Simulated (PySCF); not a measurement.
Match each property card to its molecule.

Structures:
1. `C[C@H](O)C1CC1`
2. `C#C[Si@H]([SiH3])C#N`
3. `O=C1CC(C(F)(F)F)=CO1`

Card P (geometry GFN2-xTB):
- Rotational constants A, B, C: 6.061, 2.624, 2.029 GHz
- Static isotropic polarisability (PBE0/def2-SVPD): 63.6 au
- Lowest triplet excitation (Tamm–Dancoff) (TDA PBE0/def2-SVPD): 6.75 eV
- Point group: C1
- HOMO energy (PBE0/def2-SVPD): -7.74 eV

Card Q (geometry GFN2-xTB):
* Rotational constants A, B, C: 2.146, 1.882, 1.112 GHz
* Static isotropic polarisability (PBE0/def2-SVPD): 91.9 au
* Dipole moment (PBE0/def2-SVPD): 4.04 D
* Lowest singlet excitation (TDDFT PBE0/def2-SVPD): 5.93 eV (209 nm, f = 0.003)
* Point group: C1

Card R (geometry GFN2-xTB):
- Rotational constants A, B, C: 3.167, 0.804, 0.724 GHz
- Static isotropic polarisability (PBE0/def2-SVPD): 63.9 au
- Point group: Cs
- HOMO energy (PBE0/def2-SVPD): -8.13 eV
- Dipole moment (PBE0/def2-SVPD): 1.22 D
- Strongest line among the 8 lowest singlet transitions (TDDFT PBE0/def2-SVPD): S2 at 5.75 eV (216 nm, f = 0.124)
- Lowest triplet excitation (Tamm–Dancoff) (TDA PBE0/def2-SVPD): 3.92 eV

All species are isolated and taken at one optimised geometry, non-relativistic unless stated. Electronic properties by PySCF.

Question: Which card belongs to which structure?

Answer: P = 1, Q = 2, R = 3. What ties each card to its structure:
- 1 (card P), C5H10O, monoisotopic mass 86.1 u, 6 heavy atoms: an asymmetric top with C = 2.029 GHz, the highest such constant on the cards; polarisability 63.6 au for 48 electrons, the smallest shown.
- 2 (card Q), C3H5NSi2, monoisotopic mass 111.0 u, 6 heavy atoms: an asymmetric top with C = 1.112 GHz; polarisability 91.9 au for 58 electrons, the largest shown; dipole 4.04 D.
- 3 (card R), C5H3F3O2, monoisotopic mass 152.0 u, 10 heavy atoms: point group Cs; an asymmetric top with C = 0.724 GHz, the lowest such constant on the cards; polarisability 63.9 au for 76 electrons; dipole 1.22 D.

Run times: 3 timed runs behind this (TDDFT PBE0/def2-SVPD; inputs of 11 to 16 atoms) took 27 to 77 s of wall time each, on one thread of Arm Neoverse V2 or Intel Xeon at 2.5 GHz (where recorded). Some hosts were shared with other jobs.
